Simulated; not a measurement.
Mo2(Me)6 (C₆H₁₈Mo₂). The state is a singlet with charge 0. Geometry r2SCAN-D4/def2-SVP.

Cartesian coordinates in Å:
```
Mo 1.009 0.020 -0.452
C 2.204 0.951 1.001
C 1.467 -2.003 -0.771
C 0.759 1.134 -2.214
Mo -1.008 -0.019 0.453
C -1.462 -2.063 0.607
C -2.204 1.029 -0.917
C -0.763 0.953 2.296
H 2.288 0.257 1.859
H 1.816 1.908 1.390
H 3.215 1.110 0.577
H 1.341 -2.655 0.111
H 2.510 -2.075 -1.135
H 0.792 -2.386 -1.562
H -0.055 0.783 -2.872
H 1.714 1.122 -2.775
H 0.528 2.180 -1.934
H -1.336 -2.641 -0.325
H -2.505 -2.167 0.963
H -0.785 -2.508 1.363
H -3.221 1.134 -0.490
H -2.272 0.430 -1.846
H -1.822 2.026 -1.197
H -0.562 2.022 2.087
H 0.066 0.579 2.921
H -1.712 0.878 2.863
```

In the def2 sets Mo takes a core potential; there is no spin–orbit coupling. The restricted singlet is unstable towards broken spin symmetry in Hartree–Fock (as tested in another run); at PBE-D4/def2-TZVP, r2SCAN-D4/def2-TZVP, PBE0-D4/def2-SVP, PBE0-D4/def2-TZVP and others this wasn't settled.

Problem. Estimate the orbital energies around the gap (eV) with PBE-D4/def2-TZVP, r2SCAN-D4/def2-TZVP, PBE0-D4/def2-SVP, PBE0-D4/def2-TZVP, ωB97X-V/def2-TZVP.

Solution. 
```json
{"orbital": "HOMO−9", "PBE-D4/def2-TZVP": "-9.08", "r2SCAN-D4/def2-TZVP": "-9.45", "PBE0-D4/def2-SVP": "-10.47", "PBE0-D4/def2-TZVP": "-10.54", "ωB97X-V/def2-TZVP": "-13.03"}
{"orbital": "HOMO−8", "PBE-D4/def2-TZVP": "-7.45", "r2SCAN-D4/def2-TZVP": "-7.69", "PBE0-D4/def2-SVP": "-8.72", "PBE0-D4/def2-TZVP": "-8.74", "ωB97X-V/def2-TZVP": "-11.19"}
{"orbital": "HOMO−7", "PBE-D4/def2-TZVP": "-6.96", "r2SCAN-D4/def2-TZVP": "-7.23", "PBE0-D4/def2-SVP": "-8.26", "PBE0-D4/def2-TZVP": "-8.28", "ωB97X-V/def2-TZVP": "-10.76"}
{"orbital": "HOMO−6", "PBE-D4/def2-TZVP": "-6.96", "r2SCAN-D4/def2-TZVP": "-7.23", "PBE0-D4/def2-SVP": "-8.26", "PBE0-D4/def2-TZVP": "-8.28", "ωB97X-V/def2-TZVP": "-10.76"}
{"orbital": "HOMO−5", "PBE-D4/def2-TZVP": "-6.76", "r2SCAN-D4/def2-TZVP": "-6.99", "PBE0-D4/def2-SVP": "-7.97", "PBE0-D4/def2-TZVP": "-7.98", "ωB97X-V/def2-TZVP": "-10.32"}
{"orbital": "HOMO−4", "PBE-D4/def2-TZVP": "-6.44", "r2SCAN-D4/def2-TZVP": "-6.71", "PBE0-D4/def2-SVP": "-7.71", "PBE0-D4/def2-TZVP": "-7.73", "ωB97X-V/def2-TZVP": "-10.17"}
{"orbital": "HOMO−3", "PBE-D4/def2-TZVP": "-6.44", "r2SCAN-D4/def2-TZVP": "-6.71", "PBE0-D4/def2-SVP": "-7.71", "PBE0-D4/def2-TZVP": "-7.73", "ωB97X-V/def2-TZVP": "-10.17"}
{"orbital": "HOMO−2", "PBE-D4/def2-TZVP": "-5.30", "r2SCAN-D4/def2-TZVP": "-5.48", "PBE0-D4/def2-SVP": "-6.41", "PBE0-D4/def2-TZVP": "-6.46", "ωB97X-V/def2-TZVP": "-8.70"}
{"orbital": "HOMO−1", "PBE-D4/def2-TZVP": "-5.18", "r2SCAN-D4/def2-TZVP": "-5.30", "PBE0-D4/def2-SVP": "-6.19", "PBE0-D4/def2-TZVP": "-6.23", "ωB97X-V/def2-TZVP": "-8.47"}
{"orbital": "HOMO", "PBE-D4/def2-TZVP": "-5.18", "r2SCAN-D4/def2-TZVP": "-5.30", "PBE0-D4/def2-SVP": "-6.18", "PBE0-D4/def2-TZVP": "-6.23", "ωB97X-V/def2-TZVP": "-8.46"}
{"orbital": "LUMO", "PBE-D4/def2-TZVP": "-2.16", "r2SCAN-D4/def2-TZVP": "-2.02", "PBE0-D4/def2-SVP": "-1.29", "PBE0-D4/def2-TZVP": "-1.36", "ωB97X-V/def2-TZVP": "0.68"}
{"orbital": "LUMO+1", "PBE-D4/def2-TZVP": "-2.16", "r2SCAN-D4/def2-TZVP": "-2.02", "PBE0-D4/def2-SVP": "-1.29", "PBE0-D4/def2-TZVP": "-1.35", "ωB97X-V/def2-TZVP": "0.68"}
{"orbital": "LUMO+2", "PBE-D4/def2-TZVP": "-2.10", "r2SCAN-D4/def2-TZVP": "-1.95", "PBE0-D4/def2-SVP": "-1.21", "PBE0-D4/def2-TZVP": "-1.28", "ωB97X-V/def2-TZVP": "0.77"}
{"orbital": "LUMO+3", "PBE-D4/def2-TZVP": "-2.09", "r2SCAN-D4/def2-TZVP": "-1.95", "PBE0-D4/def2-SVP": "-1.20", "PBE0-D4/def2-TZVP": "-1.28", "ωB97X-V/def2-TZVP": "0.77"}
{"orbital": "LUMO+4", "PBE-D4/def2-TZVP": "-0.82", "r2SCAN-D4/def2-TZVP": "-0.58", "PBE0-D4/def2-SVP": "-0.14", "PBE0-D4/def2-TZVP": "-0.23", "ωB97X-V/def2-TZVP": "1.30"}
{"orbital": "LUMO+5", "PBE-D4/def2-TZVP": "-0.56", "r2SCAN-D4/def2-TZVP": "-0.03", "PBE0-D4/def2-SVP": "0.39", "PBE0-D4/def2-TZVP": "0.10", "ωB97X-V/def2-TZVP": "1.61"}
```

Wall times with 26 atoms in the input: PBE0-D4/def2-SVP single point, 8 s; PBE-D4/def2-TZVP single point, 9 s; r2SCAN-D4/def2-TZVP single point, 16 s; PBE0-D4/def2-TZVP single point, 23 s; wB97X-V/def2-TZVP single point, 43 s. They ran on 4 threads of Arm Neoverse V1. Launch command: `dft run in.yaml --threads 4 --pin off --events-out ev --progress --plain --max-ram 6963MiB`. Each time covers all that its run computed. The hosts were shared, and the program was a development build.
